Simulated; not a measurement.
C₂H₆AlI⁻, that is AlMe2I with one electron more. Total charge -1; doublet. Geometry PBE-D4/def2-SVP, that of the neutral singlet; atoms count from 1.

```xyz
10

Al   -0.031    0.591   -0.118
C     0.583    0.045    1.662
H     1.550   -0.499    1.584
H    -0.139   -0.661    2.127
H     0.727    0.899    2.351
C    -0.548   -0.654   -1.541
H    -1.470   -1.204   -1.251
H     0.240   -1.420   -1.699
H    -0.743   -0.149   -2.507
I    -0.167    3.052   -0.607
```

In the def2 sets I takes a core potential; there is no spin–orbit coupling. The highest occupied level of the charge -1 doublet lies above zero (up to 1.39 eV). By energy differences it is unbound by 0.29 eV (vertical, to the charge 0 singlet, at PBE0-D4/def2-TZVPD) and held by the finite basis.

Problem. Estimate the Mulliken populations from the PBE0/def2-TZVPD orbitals of the program.

Solution. 
| atom | charge (e) | spin (α − β) |
| --- | --- | --- |
| Al1 | -1.58 | 1.98 |
| C2 | -0.24 | -0.41 |
| H3 | 0.09 | 0.10 |
| H4 | 0.11 | 0.09 |
| H5 | 0.12 | 0.09 |
| C6 | -0.22 | -0.43 |
| H7 | 0.13 | 0.08 |
| H8 | 0.05 | 0.15 |
| H9 | 0.14 | 0.06 |
| I10 | 0.41 | -0.70 |
Mulliken values and Mayer orders depend strongly on the basis. With diffuse functions, as here, like atoms can get unlike values, and bond orders can come out too low or too high.

Problem. Where does the spin sit?

Solution. Summed by element: Al 1.98, C -0.84, H 0.57, I -0.70, of 1 unpaired in all. Largest on single atoms: Al1 1.98, I10 -0.70, C6 -0.43.
